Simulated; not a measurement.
`[CH3][GeH]([SH])[Cl]` → `[CH3]`• + `[SH][GeH][Cl]`•  (homolysis of the C–Ge bond)

Isolated molecules relaxed with PBE0-D4/def2-TZVP; ΔE leaves out vibrations. CCSD(T)/CBS is the MP2 limit (def2-TZVPP, def2-QZVPP) plus CCSD(T) − MP2 in def2-TZVPP, frozen cores. This one scheme is used for every species. Functionals use def2-TZVPP. B3LYP here is the variant with VWN-RPA as its local correlation; programs differ in this. Open shells (•) are unrestricted, without spin–orbit coupling. For Ge outer-core shells are correlated without core-valence functions, which leaves a few kJ/mol of doubt a bond. Scalar relativity is left out up to krypton. Each species was taken in one conformer, which may not be the lowest.

```tsv
level	ΔE (eV)
B3LYP	3.20
BHLYP	3.26
CCSD/def2-SVP	3.41
CCSD(T)/def2-SVP	3.47
```

Task: What does CCSD(T)/CBS give? (An estimate is asked.)

Result: Computed: +3.70 eV. The listed levels differ from it by -0.50, -0.44, -0.29, -0.23 eV.

Largest T1 diagnostic among the species: 0.014.

From PBE to PBE0 (25 % exact exchange), in def2-TZVPP and without D4, ΔE moves by +0.07 eV. In def2-TZVPP, CCSD(T) changes the Hartree–Fock value by +1.11 eV (the triples alone add +0.08 eV) and MP2 changes it by +1.28 eV; breaking electron pairs costs correlation energy, which Hartree–Fock lacks. Leaving LDA and LC-ωPBE aside and taking each functional with its dispersion term where it has one, the values, not all of them listed here, spread over 0.46 eV, from BLYP-D4 to ωB97X-V. LDA lies +0.67 eV from PBE without D4, its usual overbinding.

CCSD(T)/CBS has its own doubt, a few kJ/mol and more with outer-core shells, so smaller differences from it don't rank the levels.

Wall times of runs on species here (4 to 9 atoms): CCSD(T)/def2-TZVPP single point (3 runs), 1.1 to 88 s each on 2 threads, plus one NVIDIA H100 GPU for one of the runs; PBE0-D4/def2-TZVP vibrational analysis (3 runs), 3.1 to 81 s each on 2 threads, plus one NVIDIA H100 GPU for one of the runs. The processor was AMD EPYC 7R13 (where recorded). Some hosts and some GPUs were shared, and the program was a development build.
